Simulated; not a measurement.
Species: the americium ion Am86+. Configuration: [He] 2s2 2p5. All-electron calculation, scalar-relativistic Kohn-Sham, BLYP, spin-polarised, spherical densities, finite nucleus; open shells are filled with parallel spins first (spin-orbit coupling, left out, can overturn this in heavy ions); Fermi nuclear charge, rms radius 5.9048 fm. Program: a radial shooting solver on a logarithmic mesh with Libxc functionals.

Unscreened Slater integrals over Kohn-Sham orbitals (cm^-1). They are taken over the spin-up orbitals.

F0(2p,2p): 3989700
F2(2p,2p): 1875200
F0(2p,2s): 3809500
G1(2p,2s): 2220700
F0(2p,1s): 5469300
G1(2p,1s): 1032900
F0(2s,2s): 3707600
F0(2s,1s): 5321300
G0(2s,1s): 586330
F0(1s,1s): 1.6263e+07

Derived for the open shells (J is the average intra-shell exchange parameter used in DFT+U). 2p: J = F2/5 = 375000 cm^-1.

Run time: the run behind this took 0.11 s of wall time on one thread (processor not recorded).
